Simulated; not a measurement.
Cd2+, 46 electrons, occupied as [Kr] 4d8 4f2 (not the ground configuration).

Method: scalar-relativistic Kohn-Sham, r2SCAN, spin-polarised, spherical densities, finite nucleus; open shells are filled with parallel spins first (spin-orbit coupling, left out, can overturn this in heavy ions); meta-GGA in the generalised Kohn-Sham scheme; Fermi nuclear charge, rms radius 4.6087 fm; computed with a radial shooting solver on a logarithmic mesh with Libxc functionals.

Energy parts (Ry):
| part | energy |
|---|---|
| total | -11183.76767 |
| kinetic | 11638.04433 |
| electron-nucleus | -26911.74381 |
| Hartree | 4396.78486 |
| exchange-correlation | -306.85305 |

Orbitals (lengths in bohr, moments of r in powers of bohr; <r^-3> diverges for s and p1/2; r(max) is where P^2 peaks):
orbital  occ.  eigenvalue (Ry)   <r^-3>   r(max)
1s up       1        -1956.315        -  0.01968
1s down     1        -1956.316        -  0.01968
2s up       1        -294.1020        -   0.1112
2s down     1        -294.0520        -   0.1112
2p up       3        -263.9878     4068  0.08901
2p down     3        -263.9508     4069  0.08900
3s up       1        -57.67357        -   0.3233
3s down     1        -57.66166        -   0.3233
3p up       3        -47.72208    739.5   0.3167
3p down     3        -47.70456    738.9   0.3168
3d up       5        -32.19358    100.9   0.2662
3d down     5        -32.15590    100.8   0.2663
4s up       1        -10.94008        -   0.7952
4s down     1        -10.76913        -   0.7938
4p up       3         -7.97293    126.8   0.8426
4p down     3         -7.79616    127.4   0.8411
4d up       5         -3.63111    12.07   0.9555
4d down     3         -3.45138    12.09   0.9552
4f up       2         -0.54532  0.07550    3.827

The highest occupied level is 4f up at -7.419 eV. The density falls to 0.001 e/bohr^3 at r = 5.24 bohr.

Time and hardware: the run behind this needed 0.2 s (wall time) on one thread (processor not recorded).
